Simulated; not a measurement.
Cf II, configuration [Rn] 5f11 (not the ground configuration). All-electron calculation, scalar-relativistic Kohn-Sham, BLYP, spin-unpolarised, spherical densities, finite nucleus; Fermi nuclear charge, rms radius 5.84 fm (estimated from 0.836 A^(1/3) + 0.57 fm). Program: a radial shooting solver on a logarithmic mesh with Libxc functionals.

Normalised radial functions P(r) = r R(r), r in bohr:

r               5s       5d
0.0009224   0.1782   0.0000
0.001065    0.1936   0.0000
0.00123     0.2097   0.0001
0.001432    0.2272   0.0001
0.001654    0.2440   0.0001
0.001925    0.2617   0.0002
0.002224    0.2778   0.0003
0.002589    0.2935   0.0005
0.00299     0.3065   0.0007
0.003453    0.3165   0.0010
0.00402     0.3227   0.0014
0.004642    0.3231   0.0021
0.005404    0.3160   0.0031
0.006241    0.3003   0.0045
0.007208    0.2743   0.0065
0.008391    0.2337   0.0096
0.009691    0.1815   0.0138
0.01128     0.1111   0.0200
0.01303     0.0301   0.0284
0.01505    -0.0627   0.0400
0.01752    -0.1693   0.0568
0.02023    -0.2715   0.0784
0.02355    -0.3699   0.1086
0.0272     -0.4412   0.1457
0.03166    -0.4773   0.1948
0.03657    -0.4593   0.2511
0.04223    -0.3789   0.3155
0.04916    -0.2221   0.3885
0.05678    -0.0143   0.4555
0.0661      0.2397   0.5125
0.07634     0.4690   0.5388
0.08816     0.6309   0.5218
0.1026      0.6666   0.4398
0.1185      0.5315   0.2919
0.138       0.2108   0.0648
0.1594     -0.2045  -0.1954
0.1855     -0.6400  -0.4711
0.2143     -0.9091  -0.6739
0.2474     -0.9204  -0.7587
0.2881     -0.6025  -0.6713
0.3327     -0.0456  -0.4101
0.3873      0.6492   0.0153
0.4473      1.2172   0.4811
0.5166      1.5461   0.9094
0.6014      1.5718   1.2230
0.6945      1.3417   1.3345
0.8085      0.9628   1.2582
0.9337      0.6044   1.0532
1.078       0.3269   0.7902
1.255       0.1442   0.5198
1.45        0.0559   0.3129
1.688       0.0168   0.1620
1.949       0.0044   0.0766
2.269       0.0008   0.0301
2.621       0.0001   0.0107
3.027       0.0000   0.0032
3.523       0.0000   0.0007
4.069       0.0000   0.0001
4.737       0.0000   0.0000
5.471       0.0000   0.0000

5s: eigenvalue -402.33 eV, 4 radial nodes at r = 0.0137, 0.0573, 0.149, 0.336 bohr, <r> = 0.589 bohr, 90 % of the charge inside 0.830 bohr. 5d: eigenvalue -127.49 eV, 2 radial nodes at r = 0.143, 0.385 bohr, <r> = 0.774 bohr, 90 % of the charge inside 1.13 bohr.

The calculation behind this took 0.25 s of wall time on one thread (processor not recorded).
